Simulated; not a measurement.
F3S, charge -1, singlet, geometry from GFN2-xTB (a state made from the parent by changing its charge) (a gas-phase anion, which may not be bound at this level). Base run: MP2/def2-SV(P) run with an electronic-structure code.

The input:
Input:
```yaml
crystal:
  periodic: [false, false, false]
  atoms:
    - {symbol: F, position_ang: [1.71325357, -0.67410845, 0.10089376]}
    - {symbol: S, position_ang: [0.19449596, 0.33154171, 0.05171025]}
    - {symbol: F, position_ang: [-1.41601136, 1.18079348, -0.02186657]}
    - {symbol: F, position_ang: [-0.64301281, -1.09609250, -0.17095651]}
basis:
  gaussian:
    orbitals: def2-SV_P_.json
total_charge: -1
magnetization: {spin_polarized: false}
correlation: {method: mp2}
```
The basis file holds def2-SV(P) in the JSON format of the Basis Set Exchange.

The base run was repeated with changes; each row names its change, and settings that it needs were set with it.

| change | ΔE vs base (kcal/mol) | SCF-reference <S^2> |
|---|---|---|
| base | 0.000 | 0.000 |
| charge = 0; multiplicity = 2 | 68.4 | 0.774 |
| charge = -1; multiplicity = 3 | 75.4 | 2.012 |
| charge = 0; multiplicity = 4 | 199.6 | 3.914 |
| reference = unrestricted | 0.000 | 0.000 |
| charge = -2; multiplicity = 2 | 209.0 | 0.759 |
| charge = 1; multiplicity = 1 | 340.2 | 0.000 |
| charge = -1; multiplicity = 5 | 227.7 | 6.024 |

All states are at the same geometry, so the differences are vertical. Another spin state of an ion may lie lower. Anions depend strongly on diffuse functions, and one that lies above the neutral species isn't bound at this level. A row whose <S^2> is well above S(S+1) is a mixture of spin states.
